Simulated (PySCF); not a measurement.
Isomers of C5H14OSi2. Method used: PySCF, TDDFT CAM-B3LYP/def2-SVPD, vertical, gas phase, core orbitals frozen in the response. Geometries: PBE0-D3(BJ)/def2-SVP; one conformer of each isolated species. Triplets are in the Tamm–Dancoff approximation.

A. `CC/C(=C\[SiH3])[Si@@H](C)O`
B. `O[Si@]([SiH3])(CC)C(C)=C`
C. `[SiH3]C[SiH]1CCOCC1`
D. `C=CC[Si](C)(C)O[SiH3]`

Lowest singlet levels (six at most, fewer where fewer were computed) with oscillator strengths:

1. 198 nm (f 0.128); 191 nm (f 0.029); 185 nm (f 0.255); 178 nm (f 0.057); 173 nm (f 0.057); 173 nm (f 0.014); T1 4.13 eV
2. 171 nm (f 0.015); 162 nm (f 0.052); 159 nm (f 0.001); 157 nm (f 0.006); 156 nm (f 0.037); 155 nm (f 0.019); T1 7.08 eV
3. 222 nm (f 0.001); 200 nm (f 0.379); 181 nm (f 0.015); 175 nm (f 0.005); 169 nm (f 0.012); 165 nm (f 0.013); T1 3.85 eV
4. 187 nm (f 0.175); 182 nm (f 0.135); 172 nm (f 0.007); 168 nm (f 0.001); 166 nm (f 0.009); 164 nm (f 0.056); T1 4.21 eV

Task: Match each spectrum to its molecule.

Result: 1 = B, 2 = C, 3 = A, 4 = D.
- A: S1 at 5.58 eV, HOMO-1→LUMO (91%); Löwdin shares by element: HOMO carbon 69% or more, silicon 7% or more (atoms not listed hold the other 24%); LUMO carbon 53% or more, silicon 19% (atoms not listed hold the other 27%); HOMO -8.88 and LUMO 0.15 eV.
- B: S1 at 6.25 eV, HOMO→LUMO (50%), HOMO-1→LUMO (26%), HOMO-1→LUMO+1 (10%); Löwdin shares by element: HOMO carbon 42% or more, silicon 29% (atoms not listed hold the other 30%); LUMO carbon 36% or more, silicon 23% (atoms not listed hold the other 41%); HOMO -8.49 and LUMO 0.68 eV.
- C: S1 at 7.23 eV, HOMO→LUMO+1 (68%), HOMO→LUMO+2 (17%); Löwdin shares by element: HOMO oxygen 48%, carbon 26% or more (atoms not listed hold the other 26%); LUMO silicon 41%, carbon 11% or more, hydrogen 9% or more (atoms not listed hold the other 39%); HOMO -8.80 and LUMO 1.13 eV.
- D: S1 at 6.62 eV, HOMO→LUMO (65%), HOMO→LUMO+1 (25%); Löwdin shares by element: HOMO carbon 70% or more, silicon 7% or more (atoms not listed hold the other 23%); LUMO silicon 23%, carbon 15% or more (atoms not listed hold the other 62%); HOMO -8.30 and LUMO 0.96 eV.

Cost: 4 timed runs behind this (TDDFT CAM-B3LYP/def2-SVPD; inputs of 22 atoms) took 5.9 to 18 min of wall time each, on one thread of Arm Neoverse N1 or Intel Xeon at 2.5 GHz (where recorded). Some hosts were shared with other jobs.
